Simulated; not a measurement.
All-electron atom: Ni II in [Ar] 3d9 (the NIST ground configuration).

Method: scalar-relativistic Kohn-Sham, exchange-only LDA, spin-unpolarised, spherical densities, point nucleus; computed with a radial shooting solver on a logarithmic mesh with Libxc functionals.

Energy parts (hartree):
| part | energy |
|---|---|
| total | -1515.41890 |
| kinetic | 1537.50737 |
| electron-nucleus | -3640.22069 |
| Hartree | 645.60424 |
| exchange | -58.30982 |

Orbitals (lengths in bohr, moments of r in powers of bohr; <r^-3> diverges for s and p1/2; r(max) is where P^2 peaks):
\begin{tabular}{lrrrrrr}
orbital & occ. & eigenvalue (hartree) & <r> & r(max) & <r^-3> & <1/r> \\ \hline
1s & 2 & -301.2073 & 0.05417 & 0.03546 & - & 28.05 \\
2s & 2 & -36.04426 & 0.2455 & 0.2049 & - & 6.057 \\
2p & 6 & -31.05947 & 0.2155 & 0.1648 & 623.2 & 5.952 \\
3s & 2 & -4.13214 & 0.7453 & 0.6410 & - & 1.908 \\
3p & 6 & -2.69593 & 0.7863 & 0.6484 & 78.64 & 1.758 \\
3d & 9 & -0.43906 & 1.082 & 0.6356 & 6.439 & 1.302 \\
4s & 0 & -0.39764 & 2.684 & 2.213 & - & 0.4823 \\
4p & 0 & -0.21366 & 3.591 & 2.884 & 2.937 & 0.3561 \\
\end{tabular}

The highest occupied level is 3d at -11.948 eV. The density falls to 0.001 e/bohr^3 at r = 3.41 bohr. For comparison, the ionisation energy in NIST's Atomic Spectra Database is 18.169 eV (measured). In exact Kohn-Sham theory the highest level is minus the ionisation energy, but local and semilocal functionals leave it too shallow, through self-interaction and a potential that decays too fast; potentials with the right tail come closer. Summed over all electrons, <r^2> = 20.78 bohr^2, which gives a Langevin (diamagnetic) susceptibility term of -16.5 x 10^-6 cm^3/mol.

Beside tabulated values, note that spin-unpolarised runs miss the spin-polarisation part of the exchange energy of open shells.

The calculation behind this needed 0.09 s (wall time) on one thread (processor not recorded).
